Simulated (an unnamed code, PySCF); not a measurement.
ClSn, doublet, geometry from GFN2-xTB (such geometries of metal compounds can be far from the true shape) (core potentials on Sn). Base run: PySCF with CASSCF(7,5)/def2-SVP.

Input for PySCF:
```python
from pyscf import gto, scf, mcscf
import numpy

mol = gto.Mole()
mol.atom = '''
    Sn   -0.00000000   -0.00000000   -0.60000370
    Cl    0.00000000    0.00000000    1.76471677
'''
mol.basis = 'def2-svp'
mol.ecp = {'Sn': 'def2-svp'}
mol.spin = 1
mol.verbose = 4
mol.build()

mf = scf.ROHF(mol)
mf.kernel()
mc = mcscf.CASSCF(mf, 5, 7)
mc.fix_spin_(ss=0.75)
mc.kernel()
occ = numpy.linalg.eigvalsh(mc.fcisolver.make_rdm1(mc.ci, mc.ncas, mc.nelecas))[::-1]
ss = mc.fcisolver.spin_square(mc.ci, mc.ncas, mc.nelecas)[0]
print('natural occupations', occ.round(4), ' <S^2>', round(ss, 4))
```

Programs used: unnamed code, PySCF; a row that names a program was run with it.

The base run was repeated with changes; each row names its change, and settings that it needs were set with it.

```
change                                            ΔE vs base (mEh)       natural occupations  <S^2> of the state
------------------------------------------------  ----------------  ------------------------  ------------------
base                                                         0.000  2.00 2.00 1.96 1.00 0.04                0.75
code = unnamed                                               -0.226                         -                   -
conv_tol = 1e-5                                              0.001  2.00 2.00 1.96 1.00 0.04                0.75
active space = 3 electrons, 5 orbitals                           ?                         ?                0.75
active space = 9 electrons, 8 orbitals                           ?                         ?                0.75
active space = 3 electrons, 3 orbitals                       0.354            1.96 1.00 0.04                0.75
correction = SC-NEVPT2                                           ?  2.00 2.00 1.96 1.00 0.04                0.75
fix_spin_ = off                                              0.000  2.00 2.00 1.96 1.00 0.04                0.75
orbitals = fixed (CASCI)                                    10.618  2.00 2.00 1.99 1.00 0.01                0.75
solver = newton                                              0.000  2.00 2.00 1.96 1.00 0.04                0.75
orbitals = fixed (CASCI); correction = SC-NEVPT2            -209.3  2.00 2.00 1.99 1.00 0.01                0.75
```

**Question.** Some entries are withheld; supply them.

**Answer.** 
- active space = 3 electrons, 5 orbitals, ΔE vs base (mEh): -11.073
- active space = 3 electrons, 5 orbitals, natural occupations: 1.94 1.00 0.04 0.02 0.01
- active space = 9 electrons, 8 orbitals, ΔE vs base (mEh): -23.050
- active space = 9 electrons, 8 orbitals, natural occupations: 2.00 1.99 1.98 1.95 1.00 0.04 0.03 0.01
- correction = SC-NEVPT2, ΔE vs base (mEh): -211.1

Active orbitals are taken around the Fermi level unless the row says otherwise; CASSCF can end in different local minima, and two programs can end on different orbitals. State-averaged rows give the lowest state.

Open shells are given as the SCF converged; they aren't shown to be the lowest states, and a large step between rows can be another state.
